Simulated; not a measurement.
Species: Au+. Configuration: [Xe] 4f14 5d10.

All-electron calculation, scalar-relativistic Kohn-Sham, LDA (Slater exchange, Perdew-Wang correlation), spin-unpolarised, spherical densities, finite nucleus; Fermi nuclear charge, rms radius 5.4371 fm. Program: a radial shooting solver on a logarithmic mesh with Libxc functionals.

Energy parts (eV):
| part | energy |
|---|---|
| total | -516928.47 |
| kinetic | 577889.53 |
| electron-nucleus | -1285539.41 |
| Hartree | 200287.47 |
| exchange-correlation | -9566.05 |

Orbitals (lengths in bohr, moments of r in powers of bohr; r(max) is where P^2 peaks):
orbital  occ.  eigenvalue (eV)   r(max)
1s          2        -80685.21  0.01043
2s          2        -14245.54  0.06023
2p          6        -12326.15  0.04982
3s          2        -3368.545   0.1698
3p          6        -2811.533   0.1691
3d         10        -2214.143   0.1376
4s          2        -737.1002   0.3829
4p          6        -554.2998   0.4029
4d         10        -334.4061   0.4104
5s          2        -117.2664   0.8471
4f         14         -90.1190   0.3749
5p          6         -68.6758   0.9518
5d         10         -15.6202    1.216

The highest occupied level is 5d at -15.620 eV. The electron density at the nucleus is 2.292e+06 e/bohr^3 (large components only).

Timing: the run behind this took 0.13 s on one thread (processor not recorded).
